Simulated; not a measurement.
Species: the rutherfordium ion Rf10+. Configuration: [Rn] 5f8 (the NIST ground configuration). Calculated with a radial shooting solver on a logarithmic mesh with Libxc functionals: Dirac Kohn-Sham, PBE, spin-unpolarised, spherical densities, finite nucleus; open shells fill j = l - 1/2 first; Fermi nuclear charge, rms radius 5.95 fm (estimated from 0.836 A^(1/3) + 0.57 fm).

Normalised radial functions P(r) = r R(r) (large component), r in bohr:

```
   r/bohr * 5d5/2, o 6p1/2, + 6p3/2 (the largest magnitude, 1.28, reaches the edge; | marks zero, & curves that meet)
0.0005558                             &
0.0008561                             &o
 0.001308                             &o
 0.002015                             &o
 0.003104                             & o
 0.004743                             *+o
 0.007306                             *+ o
  0.01125                             *  +o
   0.0172                             |*  +o
  0.02649                             |   &+
   0.0408                             o  +    *
  0.06234                       o   + |           *
  0.09603                      +o     |         *
   0.1479                         *   +    o
    0.226           *                 |        &
   0.3482                    o      & |
   0.5363                +   o        |                          *
   0.8195                             |        +        o      *
    1.262                             |      *              o+
    1.944                             |*    o   +
    2.971                             &+
```

5d5/2: eigenvalue -336.51 eV, 2 radial nodes at r = 0.135, 0.357 bohr, <r> = 0.683 bohr, 90 % of the charge inside 0.984 bohr. 6p1/2: eigenvalue -202.38 eV, 4 radial nodes at r = 0.0418, 0.126, 0.288, 0.626 bohr, <r> = 1.12 bohr, 90 % of the charge inside 1.57 bohr. 6p3/2: eigenvalue -172.21 eV, 4 radial nodes at r = 0.0534, 0.149, 0.333, 0.719 bohr, <r> = 1.28 bohr, 90 % of the charge inside 1.79 bohr.

The run behind this took 0.17 s of wall time on one thread (processor not recorded).
